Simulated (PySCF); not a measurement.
The PySCF input:
```python
from pyscf import gto, scf

mol = gto.M(
    atom='''
Ge    0.000000    0.000000    0.000000
''',
    basis='6-311g**',
    charge=1,
    spin=1,
    verbose=4,
)

mf = scf.UHF(mol)
mf = mf.density_fit(auxbasis='def2-universal-jkfit')
mf.kernel()
mf.analyze()
```

Q: Estimate the HOMO energy that PySCF with DF-HF/6-311G** returns for this input.

A: -15.58 eV

Q: Give the total energy at the level DF-HF/6-311G**.

A: -2075.0052 Eh

Q: Estimate the <S^2> that DF-HF/6-311G** returns for this input.

A: 0.760

Q: Give the number of basis functions at the level DF-HF/6-311G**.

A: 44

These values belong to the state on which the SCF converged, which isn't shown to be the lowest.
